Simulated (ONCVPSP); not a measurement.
# Pseudopotential generation for neptunium: ONCV, PBEsol, fully relativistic.

neptunium (Np), optimised norm-conserving Vanderbilt (ONCV), made with ONCVPSP 4.0.1 (PBEsol, fully relativistic). Core [Xe] 4f14 5d10, reference 5f4 6s2 6p6 6d1 7s1 (charge +1). Waves: 6s+7s: rc 2.65 bohr, ncon 4, nbas 8, qcut 3.5 1/bohr, 2 projectors; 6p: rc 2.70 bohr, ncon 5, nbas 8, qcut 5.2 1/bohr, 2 projectors, debl 1.1 Ha; 6d: rc 3.20 bohr, ncon 4, nbas 8, qcut 4.6 1/bohr, 1 projector; 5f: rc 1.75 bohr, ncon 3, nbas 8, qcut 9.5 1/bohr, 1 projector. Local part: polynomial inside 1.30 bohr (lpopt 4, dvloc0 -1 Ha). Core correction: polynomial model core, fcfact 0.6.

Open shells are filled in proportion to 2j + 1.

All-electron outer shells of the reference configuration (PBEsol, scalar-relativistic, ld1.x):

| shell | level (eV) | outermost node (bohr) | outermost maximum (bohr) |
| --- | --- | --- | --- |
| 5d | -110.78 | 0.42 | 0.78 |
| 6s | -56.21 | 0.76 | 1.32 |
| 6p | -30.20 | 0.87 | 1.58 |
| 5f | -10.45 | 0.43 | 1.02 |
| 7s | -9.48 | 1.70 | 3.25 |
| 6d | -7.93 | 1.05 | 2.29 |

(1) Estimate the cutoffs (Ha) at which the residual kinetic energy of the hardest occupied pseudo-wave falls to 1 and 0.1 mHa per electron.

(2) Does the potential have ghost states?

(3) Which valence shell sets the plane-wave cutoff?

(4) Tests: 5f4 6s2 6p6 6d1 7s2; 5f4 6s2 6p6 6d1 7s0; 5f4 6s2 6p6 6d0 7s0; 5f4 6s2 6p6 6d1.5 7s1.5. Which has the largest error in its energy relative to the reference configuration, and how large is it?

Results:

(1) 36 Ha and 40 Ha.

(2) Ghosts flagged at negative energy: s at -21.7 eV; GHOST(+) flagged for p3/2 at 61.8 eV, p1/2 at 85.6 eV. A true bound ghost makes a file unfit for plane-wave use.

(3) 5f: 36 Ha for 1 mHa per electron, against 10 Ha for 6p.

(4) 5f4 6s2 6p6 6d0 7s0, with -4.7 meV (all-electron minus pseudo) on +30.53 eV.

Cost: the ONCVPSP run behind this took 10 s on one thread (processor not recorded).
